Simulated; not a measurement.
The numbers below are computed, except where a source is named.
Lr45+, 58 electrons, occupied as [Kr] 4d10 4f12. Code: a radial shooting solver on a logarithmic mesh with Libxc functionals. Model: Dirac Kohn-Sham, relativistic LDA (MacDonald-Vosko exchange, VWN5 correlation), spin-unpolarised, spherical densities, finite nucleus; open shells fill j = l - 1/2 first; Fermi nuclear charge, rms radius 5.95 fm (estimated from 0.836 A^(1/3) + 0.57 fm).

Normalised radial functions P(r) = r R(r) (large component), r in bohr:

r           4s1/2    4p3/2   4f5/2
0.001983   0.5850   0.0330  0.0000
0.002911   0.6541   0.0639  0.0000
0.004274   0.6711   0.1212  0.0001
0.006225   0.5884   0.2190  0.0002
0.00914    0.3439   0.3803  0.0007
0.01342   -0.0929   0.6087  0.0027
0.0197    -0.6381   0.8537  0.0097
0.02869   -0.9814   0.9476  0.0327
0.04212   -0.6614   0.6083  0.1047
0.06185    0.4788  -0.3213  0.2989
0.0908     1.4117  -1.2544  0.7230
0.1333     0.4777  -0.8412  1.3936
0.1942    -1.6759   1.0466  1.9724
0.285     -2.2098   2.1803  1.8896
0.4185    -0.9224   1.2754  1.0610
0.6144    -0.1178   0.2452  0.2760
0.8948    -0.0034   0.0119  0.0241
1.314     0.0000   0.0001  0.0004

4s1/2: eigenvalue -3760.7 eV, 3 radial nodes at r = 0.0125, 0.0537, 0.145 bohr, <r> = 0.262 bohr, 90 % of the charge inside 0.374 bohr. 4p3/2: eigenvalue -3099.2 eV, 2 radial nodes at r = 0.0552, 0.160 bohr, <r> = 0.294 bohr, 90 % of the charge inside 0.422 bohr. 4f5/2: eigenvalue -2311.3 eV, 0 radial nodes, <r> = 0.270 bohr, 90 % of the charge inside 0.407 bohr.

Time and hardware: the run behind this took 0.1 s on one thread (processor not recorded).
